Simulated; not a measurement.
B(TeMe2)H3 (C₂H₉BTe). Charge 0, multiplicity 1. Geometry B3LYP-D4/def2-SVP; atoms count from 1.

Cartesian coordinates in Å:
```
B -0.913 0.869 1.560
Te 1.017 0.379 0.366
C 0.285 0.913 -1.598
C 0.667 -1.739 0.099
H -0.752 0.563 -1.671
H 0.920 0.460 -2.370
H 0.317 2.008 -1.671
H -0.400 -1.873 -0.118
H 1.297 -2.122 -0.714
H 0.923 -2.233 1.046
H -0.924 2.087 1.531
H -0.672 0.379 2.648
H -1.765 0.308 0.893
```

In the def2 sets Te takes a core potential; there is no spin–orbit coupling.

**Question.** Estimate the Mulliken populations from the PBE0/def2-TZVP orbitals of the program.

**Answer.** 
```
atom  charge (e)
  B1       -0.41
 Te2        0.47
  C3       -0.49
  C4       -0.49
  H5        0.16
  H6        0.15
  H7        0.16
  H8        0.16
  H9        0.15
 H10        0.16
 H11       -0.01
 H12       -0.01
 H13       -0.02
```
Mulliken values depend strongly on the basis.

**Question.** And the Mayer bond orders between heavy atoms (over 0.3)?

**Answer.** B1–Te2 0.83 (2.32 Å); Te2–C3 1.00 (2.16 Å); Te2–C4 1.00 (2.16 Å).
